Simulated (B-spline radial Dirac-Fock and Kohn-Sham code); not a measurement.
Scattering functions of Ds¹⁰⁴⁺

System: the Ds¹⁰⁴⁺ ion in the configuration [He] 2s2 2p2 (predicted ground configuration).

Method: configuration-average Dirac-Fock orbitals. Computed with an atomic code on a B-spline grid. f₀ is the Fourier transform of the spherical electron density, S the Waller-Hartree incoherent function, and s = sin θ/λ. The electron scattering factor follows from the Mott-Bethe formula f_e = 0.023934 Å⁻¹·(Z − f₀)/s².

```
s (Å⁻¹)     f₀      S  f_e (Å)
      0  6.000  0.000        –
   0.05  6.000  0.000  995.656
    0.1  5.999  0.001  248.915
   0.15  5.999  0.002  110.630
    0.2  5.998  0.004   62.230
   0.25  5.996  0.006   39.828
    0.3  5.994  0.008   27.659
   0.35  5.992  0.011   20.321
    0.4  5.990  0.015   15.559
   0.45  5.988  0.019   12.293
    0.5  5.985  0.023    9.958
    0.6  5.978  0.033    6.916
    0.7  5.970  0.045    5.081
    0.8  5.961  0.058    3.891
    0.9  5.951  0.074    3.074
      1  5.939  0.091    2.491
    1.1  5.926  0.110    2.059
    1.2  5.913  0.130    1.730
    1.4  5.881  0.176    1.271
    1.6  5.846  0.228    0.974
    1.8  5.806  0.286    0.770
      2  5.762  0.350    0.624
    2.5  5.635  0.532    0.400
      3  5.486  0.741    0.278
    3.5  5.319  0.971    0.205
      4  5.136  1.215    0.157
      5  4.740  1.721    0.101
      6  4.326  2.215    0.070
```

f₀ starts at the number of electrons, 6. The sum of ⟨r²⟩ over the electrons is 0.008342 bohr². For an ion f_e diverges as s goes to zero, because of the net charge.
